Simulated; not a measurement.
The numbers below are computed, except where a source is named.
Fm43+, 57 electrons, occupied as [Kr] 4d10 4f9 5s2 (not the ground configuration). Code: a radial shooting solver on a logarithmic mesh with Libxc functionals. Model: scalar-relativistic Kohn-Sham, XLYP, spin-polarised, spherical densities, point nucleus; open shells are filled with parallel spins first (spin-orbit coupling, left out, can overturn this in heavy ions).

Normalised radial functions P(r) = r R(r), r in bohr:

```
   r/bohr * 4p down, o 4d up, + 4f down (the largest magnitude, 2.18, reaches the edge; | marks zero, & curves that meet)
 0.000647                             &
0.0008358                             &
  0.00108                             &
 0.001384                             &
 0.001787                             &
 0.002309                             &*
 0.002982                             &*
 0.003852                             & *
 0.004976                             & *
 0.006377                             &  *
 0.008237                             &    *
  0.01064                             +o    *
  0.01374                             +o      *
  0.01775                             + o       *
  0.02293                             +  o        *
  0.02939                             +    o      *
  0.03796                             |+      o*
  0.04904                             | +*        o
  0.06335                        *    |  +           o
  0.08183               *             |     +         o
   0.1057             *               |          + o
   0.1365                    *        |  o             +
    0.175                   o         |     *               +
    0.226       o                     |                     *  +
    0.292   o                         |                      +   *
   0.3771         o                   |                +  *
   0.4872                  o          |        +*
   0.6293                          o  |  *+
   0.8064                            o*+
    1.042                             &
    1.346                             &
```

4p down: eigenvalue -2996.7 eV, 2 radial nodes at r = 0.0541, 0.160 bohr, <r> = 0.294 bohr, 90 % of the charge inside 0.422 bohr. 4d up: eigenvalue -2575.0 eV, 1 radial node at r = 0.146 bohr, <r> = 0.298 bohr, 90 % of the charge inside 0.436 bohr. 4f down: eigenvalue -2148.8 eV, 0 radial nodes, <r> = 0.280 bohr, 90 % of the charge inside 0.421 bohr.

The calculation behind this took 0.28 s on one thread of Intel Xeon Platinum 8375C. The host was shared with other jobs, which can slow a run.
